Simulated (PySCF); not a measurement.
Constitutional and geometric isomers with formula C2H6BN. Isolated molecules, 0 K electronic values unless said otherwise. One relaxed conformer stands for each flexible species; it need not be the lowest. Strings in code marks are SMILES.

Method: PySCF with B3LYP-D3(BJ)/def2-TZVP. B3LYP has the VWN-RPA correlation part, as in Gaussian. Excitations are Tamm–Dancoff values on a coarser integration grid. The basis has no diffuse functions, so Rydberg states are missing or too high.

```tsv
species	LUMO (eV)	HOMO–LUMO gap (eV)	T1 excitation (TDA) (eV)
`N[C@@H]1BC1`	-1.43	[?]	3.18
`B/C=C/N`	-1.11	[?]	3.37
`B/C=C\N`	-1.46	4.83	2.96
`B=NCC`	–	7.96	5.56
```

### Question
What belongs in the gaps?

### Answer

- `N[C@@H]1BC1`, HOMO–LUMO gap (eV): 5.01
- `B/C=C/N`, HOMO–LUMO gap (eV): 5.30
